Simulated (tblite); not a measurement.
C₇H₇, charge +1, singlet, at a GFN2-xTB geometry (a state made from the parent by changing its charge); IPEA1-xTB (tblite 0.6.0).

tblite was given this input:
```
$ tblite run mol.xyz --method ipea1 --charge 1 --spin 0 --json tblite.json --no-restart

# file mol.xyz
14

C      1.51137813    -0.14909536    -0.27578870
C      1.08751345    -0.12275180     0.99391285
C     -0.39684115     0.27035426     0.96309709
C     -1.20874322    -0.81598068     0.24234609
C     -0.78544150    -0.84249419    -1.02753972
C      0.23551374     0.19745139    -0.90168838
C     -0.33422105     1.35061802    -0.22463752
H      2.43262325    -0.45827011    -0.72585089
H      1.62071060    -0.41132264     1.88118016
H     -0.81607745     0.65286790     1.89116455
H     -1.90479232    -1.47565506     0.72728006
H     -1.00017235    -1.49461464    -1.84940781
H     -1.31926336     1.67993488    -0.54152157
H      0.33202123     2.17844977    -0.00105472
```

Q: What does tblite print? Leave out banner, timings and long lists.

A: 
```
xTB calculator
 | screened Coulomb repulsion
 | Coulomb electrostatics
 |  * isotropic Klopman-Ohno-Mataga-Nishimoto electrostatics
 |  * onsite third-order electrostatics
 | DFT-D3(BJ) dispersion correction

halogen bonding energy    0.0000000000000E+00 Eh
repulsion energy          4.3716073217208E-01 Eh
dispersion energy        -5.8325185124290E-03 Eh
number of electrons       3.4000000000000E+01 e
integral cutoff           4.0000000000000E+01 bohr

------------------------------------------------------------
  cycle        total energy    energy error   density error
------------------------------------------------------------
      1     -20.13622735720  -2.0567556E+01   5.4586955E-01
      2     -20.11658938586   1.9637971E-02   3.2280485E-01
      3     -19.68659102000   4.2999837E-01   2.3730955E-01
      4     -20.19419365720  -5.0760264E-01   3.5221846E-02
      5     -20.20440020170  -1.0206544E-02   1.5337269E-02
      6     -20.20611457965  -1.7143780E-03   6.2640195E-03
      7     -20.20630347334  -1.8889368E-04   2.7060984E-03
      8     -20.20628430882   1.9164512E-05   2.5007786E-03
      9     -20.20632067698  -3.6368158E-05   1.1501189E-03
     10     -20.20633186196  -1.1184980E-05   1.0527480E-04
     11     -20.20633194042  -7.8456583E-08   3.5066369E-05
     12     -20.20633194973  -9.3075627E-09   1.1814864E-05
------------------------------------------------------------

electronic energy        -2.0637660163386E+01 Eh
total energy             -2.0206331949726E+01 Eh

Post processing:
 | Mayer-Wiberg bond orders

[Info] JSON dump of results written to 'tblite.json'
```
